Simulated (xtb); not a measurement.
Relaxation of BI3 (intended: SMILES IB(I)I; bond B1-I3 stretched by 0.5 A). Method: GFN2-xTB in xtb.

```bash
xtb start.xyz --gfn 2 --chrg 0 --uhf 0 --ohess vtight --cycles 600 --iterations 500
```

```xyz
4

B     -0.081966    -0.028556    -0.090159
I     -0.032457     0.975640    -1.942668
I      1.675684     0.539076     1.750329
I     -1.561224    -1.486167     0.282635
```

Output:

```
   -------------------------------------------------
          |                Calculation Setup                |
           -------------------------------------------------

          program call               : xtb start.xyz --gfn 2 --chrg 0 --uhf 0 --ohess vtight --cycles 600 --iterations 500
          coordinate file            : start.xyz


           -------------------------------------------------
          |                 G F N 2 - x T B                 |
           -------------------------------------------------

        Reference                      10.1021/acs.jctc.8b01176
      * Hamiltonian:
        H0-scaling (s, p, d)           1.850000    2.230000    2.230000
        zeta-weighting                 0.500000
      * Dispersion:
        s8                             2.700000
        a1                             0.520000
        a2                             5.000000
        s9                             5.000000
      * Repulsion:
        kExp                           1.500000    1.000000
        rExp                           1.000000
      * Coulomb:
        alpha                          2.000000
        third order                    shell-resolved
        anisotropic                    true
        a3                             3.000000
        a5                             4.000000
        cn-shift                       1.200000
        cn-exp                         4.000000
        max-rad                        5.000000


          ...................................................
          :                      SETUP                      :
          :.................................................:
          :  # basis functions                  34          :
          :  # atomic orbitals                  31          :
          :  # shells                           11          :
          :  # electrons                        24          :
          :  max. iterations                   500          :
          :  Hamiltonian                  GFN2-xTB          :
          :  restarted?                      false          :
          :  GBSA solvation                  false          :
          :  PC potential                    false          :
          :  electronic temp.          300.0000000     K    :
          :  accuracy                    1.0000000          :
          :  -> integral cutoff          0.2500000E+02      :
          :  -> integral neglect         0.1000000E-07      :
          :  -> SCF convergence          0.1000000E-05 Eh   :
          :  -> wf. convergence          0.1000000E-03 e    :
          :  Broyden damping             0.4000000          :
          :  net charge                          0          :
          :  unpaired electrons                  0          :
          ...................................................

 iter      E             dE          RMSdq      gap      omega  full diag
   1    -12.2144365 -0.122144E+02  0.105E+01    4.89       0.0  T
   2    -10.1304913  0.208395E+01  0.330E+01    0.19       1.0  T
   3    -12.0394306 -0.190894E+01  0.178E+01    0.91       1.0  T
   4    -12.4608610 -0.421430E+00  0.125E+01    0.98       1.0  T
   5    -12.6836839 -0.222823E+00  0.665E+00    1.57       1.0  T
   6    -12.6901175 -0.643361E-02  0.550E+00    1.51       1.0  T
   7    -12.7293400 -0.392225E-01  0.358E+00    1.83       1.0  T
   8    -12.7312959 -0.195595E-02  0.314E+00    1.90       1.0  T
   9    -12.7347124 -0.341645E-02  0.170E+00    2.20       1.0  T
  10    -12.7362449 -0.153254E-02  0.746E-01    2.28       1.0  T
  11    -12.7365710 -0.326140E-03  0.268E-01    2.38       1.0  T
  12    -12.7365579  0.131312E-04  0.261E-01    2.37       1.0  T
  13    -12.7366000 -0.420578E-04  0.449E-02    2.35       1.1  T
  14    -12.7365978  0.213194E-05  0.408E-02    2.34       1.2  T
  15    -12.7366009 -0.306765E-05  0.108E-02    2.34       4.6  T
  16    -12.7366009 -0.160995E-07  0.781E-03    2.34       6.4  T
  17    -12.7366010 -0.525603E-07  0.343E-03    2.34      14.6  T
  18    -12.7366010 -0.608090E-08  0.953E-04    2.34      52.4  T
  19    -12.7366010 -0.445999E-08  0.278E-04    2.34     180.0  T

   *** convergence criteria satisfied after 19 iterations ***

         #    Occupation            Energy/Eh            Energy/eV
      -------------------------------------------------------------
         1        2.0000           -0.7899440             -21.4955
       ...           ...                  ...                  ...
         6        2.0000           -0.4963044             -13.5051
         7        2.0000           -0.4882327             -13.2855
         8        2.0000           -0.4622304             -12.5779
         9        2.0000           -0.4539044             -12.3514
        10        2.0000           -0.4482827             -12.1984
        11        2.0000           -0.4220365             -11.4842
        12        2.0000           -0.4190485             -11.4029 (HOMO)
[...]
        20                         -0.0188754              -0.5136
        21                         -0.0188654              -0.5134
        22                         -0.0114847              -0.3125
        23                         -0.0096547              -0.2627
       ...                                ...                  ...
        31                          0.9248796              25.1673
      -------------------------------------------------------------
                  HL-Gap            0.1258317 Eh            3.4241 eV
             Fermi-level           -0.3780980 Eh          -10.2886 eV
Refinement of some symmetry elements was terminated before convergence was reached.
Some symmetry elements may remain unidentified.
Molecule has the following symmetry elements: (C3) 3*(C2) (S3) 4*(sigma)
It seems to be the D3h point group

     #   Z          covCN         q      C6AA      α(0)
     1   5 B        2.664     0.360    16.407     6.816
     2  53 I        1.567    -0.120   380.842    33.688
     3  53 I        1.567    -0.120   380.839    33.688
     4  53 I        1.568    -0.120   380.843    33.688

 Mol. C6AA /au·bohr⁶  :       3917.965517
 Mol. C8AA /au·bohr⁸  :     344149.236772
 Mol. α(0) /au        :        107.880609


Wiberg/Mayer (AO) data.
largest (>0.10) Wiberg bond orders for each atom

 ---------------------------------------------------------------------------
     #   Z sym  total        # sym  WBO       # sym  WBO       # sym  WBO
 ---------------------------------------------------------------------------
     1   5 B    3.474 --     3 I    1.158     2 I    1.158     4 I    1.158
     2  53 I    1.230 --     1 B    1.158
     3  53 I    1.230 --     1 B    1.158
     4  53 I    1.230 --     1 B    1.158
 ---------------------------------------------------------------------------

Topologies differ in total number of bonds
Writing topology from bond orders to xtbtopo.mol

molecular dipole:
                 x           y           z       tot (Debye)
 q only:        0.000       0.000       0.000
   full:        0.000       0.000      -0.000       0.001
molecular quadrupole (traceless):
                xx          xy          yy          xz          yz          zz
 q only:        0.151      -1.835       0.709      -0.947       1.102      -0.859
  q+dip:        0.665      -8.125       3.137      -4.192       4.878      -3.802
   full:        0.647      -7.910       3.054      -4.081       4.748      -3.701

           -------------------------------------------------
          |                Geometry Summary                 |
           -------------------------------------------------

      molecular mass/u    :      391.5244437
   center of mass at/Å    :       -0.0000277      -0.0000130       0.0000536
  moments of inertia/u·Å² :        0.8457573E+03   0.8460093E+03   0.1691767E+04
rotational constants/cm⁻¹ :        0.1993200E-01   0.1992606E-01   0.9964514E-02

 * 3 selected distances

     #   Z          #   Z                                           value/Å
     1   5 B        2  53 I                                       2.1080367 (max)
     1   5 B        3  53 I                                       2.1079350 (min)
     1   5 B        4  53 I                                       2.1080360

 * 1 distinct bonds (by element types)

   Z      Z             #   av. dist./Å        max./Å        min./Å
   5 B   53 I           3     2.1080026     2.1080367     2.1079350

           -------------------------------------------------
          |               Frequency Printout                |
           -------------------------------------------------
 projected vibrational frequencies (cm⁻¹)
eigval :       -0.00    -0.00     0.00     0.00     0.00     0.00
eigval :      104.91   104.93   208.50   296.42   736.36   736.56
 reduced masses (amu)
   1:125.47   2:124.77   3:125.85   4:124.68   5:126.04   6:125.01   7:124.77   8:124.77
   9:126.90  10: 14.02  11: 16.15  12: 16.15
 IR intensities (km·mol⁻¹)
   1:  0.00   2:  0.00   3:  0.00   4:  0.00   5:  0.00   6:  0.00   7:  4.43   8:  4.41
   9:  0.00  10: 86.97  11:185.56  12:185.44
 Raman intensities (Ä⁴*amu⁻¹)
   1:  0.00   2:  0.00   3:  0.00   4:  0.00   5:  0.00   6:  0.00   7:  0.00   8:  0.00
   9:  0.00  10:  0.00  11:  0.00  12:  0.00
 output can be read by thermo (or use thermo option).
 writing <g98.out> molden fake output.
 recommended (thermochemical) frequency scaling factor: 1.0
           -------------------------------------------------
          |             Thermodynamic Functions             |
           -------------------------------------------------

d3h symmetry found (for desy threshold:  0.10E+00) used in thermo

          ...................................................
          :                      SETUP                      :
          :.................................................:
          :  # frequencies                           6      :
          :  # imaginary freq.                       0      :
          :  linear?                             false      :
          :  only rotor calc.                    false      :
          :  symmetry                              d3h      :
          :  rotational number                       6      :
          :  scaling factor                  1.0000000      :
          :  rotor cutoff                   50.0000000 cm⁻¹ :
          :  imag. cutoff                  -20.0000000 cm⁻¹ :
          :.................................................:

    mode    ω/cm⁻¹     T·S(HO)/kcal·mol⁻¹    T·S(FR)/kcal·mol⁻¹   T·S(vib)
   ------------------------------------------------------------------------
       1    104.91    -1.00209 ( 95.09%)    -0.83698 (  4.91%)    -0.99399
       2    104.93    -1.00194 ( 95.10%)    -0.83690 (  4.90%)    -0.99385
       3    208.50    -0.61322 ( 99.67%)    -0.63352 (  0.33%)    -0.61329
       4    296.42    -0.42845 ( 99.92%)    -0.52929 (  0.08%)    -0.42853
   ------------------------------------------------------------------------

   temp. (K)  partition function   enthalpy   heat capacity  entropy
                                   cal/mol     cal/K/mol   cal/K/mol   J/K/mol
 298.15  VIB   13.9                 1644.329      8.824     10.693
         ROT  0.443E+06              888.752      2.981     28.818
         INT  0.616E+07             2533.081     11.805     39.511
         TR   0.750E+28             1481.254      4.968     43.767
         TOT                        4014.3349    16.7735    83.2776   348.4334

       T/K    H(0)-H(T)+PV         H(T)/Eh          T*S/Eh         G(T)/Eh
   ------------------------------------------------------------------------
    298.15    0.639725E-02    0.113812E-01    0.395679E-01   -0.281867E-01
   ------------------------------------------------------------------------

         :::::::::::::::::::::::::::::::::::::::::::::::::::::
         ::                  THERMODYNAMIC                  ::
         :::::::::::::::::::::::::::::::::::::::::::::::::::::
         :: total free energy         -12.778841246291 Eh   ::
         ::.................................................::
         :: total energy              -12.750654547848 Eh   ::
         :: zero point energy           0.004983913501 Eh   ::
         :: G(RRHO) w/o ZPVE           -0.033170611943 Eh   ::
         :: G(RRHO) contrib.           -0.028186698442 Eh   ::
         :::::::::::::::::::::::::::::::::::::::::::::::::::::

optimized geometry written to: xtbopt.xyz


           -------------------------------------------------
          | TOTAL ENERGY              -12.750654547848 Eh   |
          | TOTAL ENTHALPY            -12.739273384526 Eh   |
          | TOTAL FREE ENERGY         -12.778841246291 Eh   |
          | GRADIENT NORM               0.000047143976 Eh/α |
          | HOMO-LUMO GAP               3.424055148171 eV   |
           -------------------------------------------------
```

Outcome: the intended bonds are there; minimum. Bonds are judged by distance (1.2 times the sum of covalent radii, 1.32 for bridging hydrogen, 1.5 where pieces are held stiffly; atoms across a flat four-ring of two O, N, S or halogen bridges, and doubly bridged s-block atoms, are not joined).
